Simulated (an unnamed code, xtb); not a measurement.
Pulling on the Se1–H2 bond in hydrogen selenide (SMILES [SeH2]) (multiplicity 1 held, fragments rigid). Energies count from the point at 1.470 Å.
Geometry at that point (charge 0, multiplicity 1):
```xyz
3

Se     0.0001     0.0571     0.0025
H     -1.0525    -0.9689    -0.0382
H      1.0502    -0.9711    -0.0464
```

```json
[
 {"level": "GFN2-xTB", "energy at R = 4.705 Å (kcal/mol)": "84.07", "minus FCI/6-31G": "17.36", "cost": "-"},
 {"level": "U-HF/6-31G", "energy at R = 4.705 Å (kcal/mol)": "51.41", "minus FCI/6-31G": "-15.30", "cost": "-"},
 {"level": "R-MP2/6-31G", "energy at R = 4.705 Å (kcal/mol)": "82.05", "minus FCI/6-31G": "15.33", "cost": "-"},
 {"level": "U-MP2/6-31G", "energy at R = 4.705 Å (kcal/mol)": "63.18", "minus FCI/6-31G": "-3.53", "cost": "-"},
 {"level": "R-SCS-MP2/6-31G", "energy at R = 4.705 Å (kcal/mol)": "66.77", "minus FCI/6-31G": "0.06", "cost": "-"},
 {"level": "R-CCSD/6-31G", "energy at R = 4.705 Å (kcal/mol)": "69.21", "minus FCI/6-31G": "2.50", "cost": "-"},
 {"level": "U-CCSD/6-31G", "energy at R = 4.705 Å (kcal/mol)": "66.51", "minus FCI/6-31G": "-0.20", "cost": "-"},
 {"level": "R-CCSD(T)/6-31G", "energy at R = 4.705 Å (kcal/mol)": "64.51", "minus FCI/6-31G": "-2.20", "cost": "-"},
 {"level": "U-CCSD(T)/6-31G", "energy at R = 4.705 Å (kcal/mol)": "66.68", "minus FCI/6-31G": "-0.03", "cost": "-"},
 {"level": "R-CCSDT/6-31G", "energy at R = 4.705 Å (kcal/mol)": "66.73", "minus FCI/6-31G": "0.01", "cost": "-"},
 {"level": "SC-NEVPT2 on CASSCF(4,3)/6-31G", "energy at R = 4.705 Å (kcal/mol)": "66.34", "minus FCI/6-31G": "-0.38", "cost": "×1"},
 {"level": "FIC-MRCISD on CASSCF(4,3)/6-31G", "energy at R = 4.705 Å (kcal/mol)": "66.49", "minus FCI/6-31G": "-0.22", "cost": "-"},
 {"level": "FIC-MRCISD+Q on CASSCF(4,3)/6-31G", "energy at R = 4.705 Å (kcal/mol)": "66.58", "minus FCI/6-31G": "-0.13", "cost": "×1"},
 {"level": "FCI/6-31G", "energy at R = 4.705 Å (kcal/mol)": "66.71", "minus FCI/6-31G": "0.00", "cost": "-"}
]
```

 Full CI is exact for the correlated electrons in its own basis alone.

The rows run from 51.41 (U-HF/6-31G) to 84.07 kcal/mol (GFN2-xTB). With the bond this far stretched, R-CCSD ends too high (69.21) and R-CCSD(T) falls too low (64.51), which is a failure of these methods on a closed-shell reference and not the bond's true energy (66.71 kcal/mol by full CI in this basis).

Restricted levels (R-, RO-) in cc, def2 and unpolarised 6-31G sets keep to the state of the molecule at rest. Unrestricted levels (U-) break spin symmetry where that is lower. Active spaces are followed from a long bond inwards. Full CI gives the lowest state of the spin. Curves can end on different states.

Correlated levels freeze the cores. Filled d and f shells under p-block atoms count as core.

Doubts at one or more of the structures used: a spin-contaminated determinant (U-HF/6-31G, U-MP2/6-31G, U-CCSD/6-31G, U-CCSD(T)/6-31G); a restricted determinant that unrestricted orbitals would lower (R-MP2/6-31G, R-SCS-MP2/6-31G, R-CCSD/6-31G, R-CCSD(T)/6-31G, R-CCSDT/6-31G); other coupled-cluster roots lie near (R-CCSD/6-31G, R-CCSD(T)/6-31G, R-CCSDT/6-31G); the program's own flag: lower state (U-CCSD/6-31G, U-CCSD(T)/6-31G); active orbitals that take no part (SC-NEVPT2 on CASSCF(4,3)/6-31G, FIC-MRCISD on CASSCF(4,3)/6-31G, FIC-MRCISD+Q on CASSCF(4,3)/6-31G).

Codes used: unnamed code; xtb for the GFN methods.  The GFN methods have no spin term and hold the electronic entropy of 300 K.

Costs are rough ratios of core time to SC-NEVPT2 on CASSCF(4,3)/6-31G (about 1.3 s over the structures, on one shared machine); a dash marks a level with no comparable run of its own.
